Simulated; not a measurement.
Species: the bohrium ion Bh2+. Configuration: [Rn] 5f14 6d4 7s1. Calculated with a radial shooting solver on a logarithmic mesh with Libxc functionals: Dirac Kohn-Sham, BLYP, spin-unpolarised, spherical densities, finite nucleus; open shells fill j = l - 1/2 first; Fermi nuclear charge, rms radius 5.97 fm (estimated from 0.836 A^(1/3) + 0.57 fm).

Spin-orbit splittings of the eigenvalues, e(l+1/2) - e(l-1/2), with zeta = 2 splitting/(2l+1) and mean radii in bohr:

[
 {"shell": "2p", "occ.": "6", "splitting (eV)": "8392", "zeta (eV)": "5595", "<r> j=l-1/2": "0.03454", "<r> j=l+1/2": "0.04705"},
 {"shell": "3p", "occ.": "6", "splitting (eV)": "2008", "zeta (eV)": "1338", "<r> j=l-1/2": "0.1074", "<r> j=l+1/2": "0.1297"},
 {"shell": "3d", "occ.": "10", "splitting (eV)": "362.4", "zeta (eV)": "145.0", "<r> j=l-1/2": "0.1108", "<r> j=l+1/2": "0.1171"},
 {"shell": "4p", "occ.": "6", "splitting (eV)": "561.1", "zeta (eV)": "374.1", "<r> j=l-1/2": "0.2446", "<r> j=l+1/2": "0.2860"},
 {"shell": "4d", "occ.": "10", "splitting (eV)": "94.88", "zeta (eV)": "37.95", "<r> j=l-1/2": "0.2780", "<r> j=l+1/2": "0.2894"},
 {"shell": "4f", "occ.": "14", "splitting (eV)": "27.35", "zeta (eV)": "7.814", "<r> j=l-1/2": "0.2696", "<r> j=l+1/2": "0.2749"},
 {"shell": "5p", "occ.": "6", "splitting (eV)": "154.4", "zeta (eV)": "102.9", "<r> j=l-1/2": "0.5078", "<r> j=l+1/2": "0.5919"},
 {"shell": "5d", "occ.": "10", "splitting (eV)": "22.36", "zeta (eV)": "8.944", "<r> j=l-1/2": "0.6345", "<r> j=l+1/2": "0.6613"},
 {"shell": "5f", "occ.": "14", "splitting (eV)": "4.086", "zeta (eV)": "1.168", "<r> j=l-1/2": "0.8216", "<r> j=l+1/2": "0.8438"},
 {"shell": "6p", "occ.": "6", "splitting (eV)": "27.73", "zeta (eV)": "18.48", "<r> j=l-1/2": "1.146", "<r> j=l+1/2": "1.397"},
 {"shell": "6d", "occ.": "4", "splitting (eV)": "1.934", "zeta (eV)": "0.7736", "<r> j=l-1/2": "1.929", "<r> j=l+1/2": "2.054"},
 {"shell": "7p", "occ.": "0", "splitting (eV)": "3.199", "zeta (eV)": "2.133", "<r> j=l-1/2": "3.075", "<r> j=l+1/2": "3.675"}
]

Cost: the calculation behind this took 0.37 s (wall time) on one thread (processor not recorded).
